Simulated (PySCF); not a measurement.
Gas-phase reaction: 2 SiH₂ + 3 CH₂FCF₃ + 2 (CH₃)₂SiH₂ → 4 CH₃SiF₃ + 2 C₃H₇ (i-propyl)

Energies from PySCF (xtb for GFN2), thermal terms from the rigid-rotor harmonic-oscillator model, ideal gas at 1 bar. † marks an energy on the PBE0/def2-TZVP geometry and frequencies; other levels use their own. MP2 and CCSD(T) freeze the core. 6-31G* has spherical d functions here. Open shells (unrestricted): C₃H₇ (i-propyl) (multiplicity 2); the rest are closed-shell singlets. GFN2 has no spin-polarisation term. MP2 isn't extrapolated to the basis-set limit; its ΔH°(298 K) is -2291.5 kJ in def2-SVP and -2615.1 kJ in def2-TZVPP. CCSD(T) isn't extrapolated to the basis-set limit. The harmonic model lacks anharmonicity and excited electronic states, which grow with temperature; levels with a mode under 35 cm⁻¹ are left out. Internal rotation in CH₂FCF₃, (CH₃)₂SiH₂, CH₃SiF₃, C₃H₇ (i-propyl) is treated as a harmonic vibration of one conformer, which makes the entropy rough.

ΔH° and ΔS° at 298 K: BLYP/def2-TZVP† -2402 kJ, -109 J/K; CCSD(T)/def2-SVP† -2156 kJ, -109 J/K; GFN2-xTB -1900 kJ, -63 J/K; HF/6-31G* -2440 kJ, -115 J/K; MP2/def2-TZVPP† -2615 kJ, -109 J/K.

Problem. With the heat capacities included, give log10 K (1 bar) at 800, 1200, 1600, 2000, 2500 K from BLYP/def2-TZVP†, CCSD(T)/def2-SVP†, GFN2-xTB, HF/6-31G*, MP2/def2-TZVPP†.

Solution. 
```json
[
 {"T (K)": "800", "BLYP/def2-TZVP†": "151.3", "CCSD(T)/def2-SVP†": "135.3", "GFN2-xTB": "120.7", "HF/6-31G*": "153.5", "MP2/def2-TZVPP†": "165.2"},
 {"T (K)": "1200", "BLYP/def2-TZVP†": "99.1", "CCSD(T)/def2-SVP†": "88.4", "GFN2-xTB": "79.2", "HF/6-31G*": "100.5", "MP2/def2-TZVPP†": "108.4"},
 {"T (K)": "1600", "BLYP/def2-TZVP†": "73.0", "CCSD(T)/def2-SVP†": "65.0", "GFN2-xTB": "58.5", "HF/6-31G*": "74.1", "MP2/def2-TZVPP†": "79.9"},
 {"T (K)": "2000", "BLYP/def2-TZVP†": "57.3", "CCSD(T)/def2-SVP†": "50.9", "GFN2-xTB": "46.0", "HF/6-31G*": "58.2", "MP2/def2-TZVPP†": "62.9"},
 {"T (K)": "2500", "BLYP/def2-TZVP†": "44.8", "CCSD(T)/def2-SVP†": "39.7", "GFN2-xTB": "36.0", "HF/6-31G*": "45.5", "MP2/def2-TZVPP†": "49.3"}
]
```
